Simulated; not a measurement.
Reactions of C₃H₈AlF (`C[CH2][Al]([CH3])[F]`).

Program: an electronic-structure code. Geometries: PBE0-D4/def2-TZVP. ΔE: electronic, gas phase. CCSD(T)/CBS adds triple-zeta CCSD(T) − MP2 to the extrapolated MP2 energy (def2 sets, frozen cores). This one scheme is used for every species. Functionals use def2-TZVPP. Elements past krypton have def2 core potentials. For Ge, W outer-core shells are correlated without core-valence functions, which leaves a few kJ/mol of doubt a bond. Scalar relativity is left out up to krypton. One conformer a species, not always the lowest.

```tsv
reaction	PBE0-D4 (kcal/mol)	ωB97M-V (kcal/mol)	CCSD(T)/CBS(def2) (kcal/mol)
`C[CH2][Al]([CH3])[F]` + `[O]=[W]([OH])([F])=[S]` → `C[CH2][Al]([CH3])[OH]` + `[O]=[W]([F])([F])=[S]`	9.5	9.2	10.3
`C[CH2][Al]([CH3])[F]` → `CC[CH](F)[AlH2]`	78.7	79.5	81.4
`C[CH2][Al]([CH3])[F]` + NH₃ → `C[CH2][Al]([NH2])[F]` + CH₄	-22.5	-23.3	-23.7
`C[CH2][Al]([CH3])[F]` + `FC1=CC(F)C1` → `C[CH2][AlH][CH3]` + `FC1=CC(F)(F)C1`	55.2	56.0	59.0
`C[CH2][Al]([CH3])[F]` + `BBO` → `[BH2][Al]([CH3])[CH2]C` + `OBF`	11.7	13.0	13.2
`C[CH2][Al]([CH3])[F]` + H₂ → `C[CH2][AlH][CH3]` + H–F	41.1	43.2	42.8
`C[CH2][Al]([CH3])[F]` + `O[SiH](O)[O][GeH3]` → `[CH3][Al]([F])[O][GeH3]` + `CC[SiH](O)O`	-7.7	-7.6	-7.9
`C[CH2][Al]([CH3])[F]` + H₂O → `[CH3][Al]([F])[CH2]O` + CH₄	13.9	13.4	15.4
`C[CH2][Al]([CH3])[F]` + `C#CCS` → `[CH3][Al]([F])[SH]` + `C#CCCC`	-36.8	-36.3	-37.4
`C[CH2][Al]([CH3])[F]` → `[CH3][Al]([CH3])[CH2]F`	58.6	59.2	61.5
```

Largest T1 diagnostic: 0.023, for `[O]=[W]([OH])([F])=[S]`.

Wall times of runs on species here (2 to 15 atoms): PBE0-D4/def2-TZVPP single point (25 runs), 0.05 to 6 s each on 2 to 4 threads; CCSD(T)/def2-TZVPP single point (25 runs), 0.1 s to 16 min each on 2 to 4 threads, plus one NVIDIA H100 GPU for 2 of the runs. They ran on various AMD EPYC, Arm Neoverse and Intel Xeon processors (where recorded). Some hosts and some GPUs were shared, so the times are rough. The program was a development build.
